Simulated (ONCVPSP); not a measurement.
**Fr: excitation energies, all-electron against ONCV**

Fr, optimised norm-conserving Vanderbilt (ONCV), made with ONCVPSP 4.0.1 (PBE, scalar-relativistic). Core [Xe] 4f14 5d10, reference 6s2 6p6 7s0.5 (charge +0.5). Waves: 6s+7s: rc 3.20 bohr, ncon 4, nbas 7, qcut 4.2 1/bohr, 2 projectors; 6p: rc 3.45 bohr, ncon 5, nbas 8, qcut 4.5 1/bohr, 3 projectors, debl 3.5 Ha; d scattering state at 0.43 Ha: rc 2.70 bohr, ncon 4, nbas 8, qcut 3.9 1/bohr, 2 projectors, debl 3.8 Ha. Local part: polynomial inside 2.05 bohr (lpopt 5, dvloc0 1 Ha). Core correction: Teter function fitted to the true core (icmod 2), fcfact 0.25.

In the d channel the program set the typed energies aside and used 0.050, 3.850 Ha.

Energies are relative to the spin-unpolarised reference configuration 6s2 6p6 7s0.5; without spin polarisation the order of configurations can differ from experiment.

```json
{"valence configuration": "6s2 6p6 7s1", "charge": "0", "ΔE all-electron (eV)": "-1.534", "error AE − PS (meV)": "+0.1"}
{"valence configuration": "6s2 6p6 7s0", "charge": "+1", "ΔE all-electron (eV)": "2.501", "error AE − PS (meV)": "-0.1"}
{"valence configuration": "6s2 6p6 6d1 7s0", "charge": "0", "ΔE all-electron (eV)": "0.392", "error AE − PS (meV)": "-1.7"}
```

(1) What are ΔE and the potential's error for 6s2 6p6 7s0 7p1?

Note: no bound ghost flagged; GHOST(+) flagged for s at 58.0 eV, p at 216.6 eV.

## Answers

(1) ΔE = 0.073 eV all-electron; the error (AE − PS) is +5.0 meV.

Time and hardware: the ONCVPSP run behind this took 6.4 s on one thread (processor not recorded).
